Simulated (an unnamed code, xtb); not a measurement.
PBE against PBE0 for Si(CH3)2, multiplicity 1. Each level is taken at its own relaxed geometries (xtb for GFN2-xTB; the unnamed code for the rest; where no basis is named, def2-TZVP; DFT functionals carry a dispersion term only where D3 is named).

The structure compared is the lowest at PBE0 among those that both levels reach and that pass the checks made (modes over 15 cm⁻¹, clear bonding, no singlet with degenerate open orbitals and, where defined, T1 under 0.022 for singlets or 0.03 for open shells and <S²> within 0.1 of the pure value). Its geometry at PBE0:

```xyz
9

Si     0.0030    -0.3661    -1.2250
C      1.4298    -0.0529    -0.0151
H      1.2151    -0.3525     1.0157
H      2.3778    -0.4882    -0.3360
H      1.5651     1.0402     0.0000
C     -1.4298     0.0641    -0.0591
H     -2.3760     0.2366    -0.5747
H     -1.5655    -0.8252     0.5769
H     -1.2194     0.8988     0.6173
```
Charge 0, spin multiplicity 1.

| quantity | GFN2-xTB | PBE | PBE0 | PBE − PBE0 |
|---|---|---|---|---|
| Cs saddle (bent, 99°; mode on H atoms) above the C2 minimum (kcal/mol) | 0.2 | 0.4 | 0.4 | -0.1 |
| C2h saddle (linear; mode on H/C atoms) above the C2 minimum (kcal/mol) | - | 77.2 | 80.3 | -3.1 |
| mean C–H bond (Å) | 1.090 | 1.103 | 1.096 | +0.007 |
| mean C–Si bond (Å) | 1.926 | 1.910 | 1.897 | +0.013 |
| highest mode (cm⁻¹) | 3018 | 3055 | 3138 | -83 |
| harmonic zero-point energy (kcal/mol) | 44.98 | 43.14 | 44.47 | -1.32 |

A dash: that level gave no like point that passes the checks.

Energy differences are electronic, without zero-point terms. The ab initio and DFT runs are restricted. Only some starts were tried; other isomers or loose complexes may lie lower. Modes are matched by rank, not by symmetry. 

PBE0 is itself an approximate functional, so these are differences between two approximations. Differences are taken before rounding.
Bonds are judged by distance (1.2 times the sum of covalent radii, 1.32 for bridging hydrogen, 1.5 where pieces are held stiffly; atoms across a flat four-ring of two O, N, S or halogen bridges, and doubly bridged s-block atoms, are not joined).
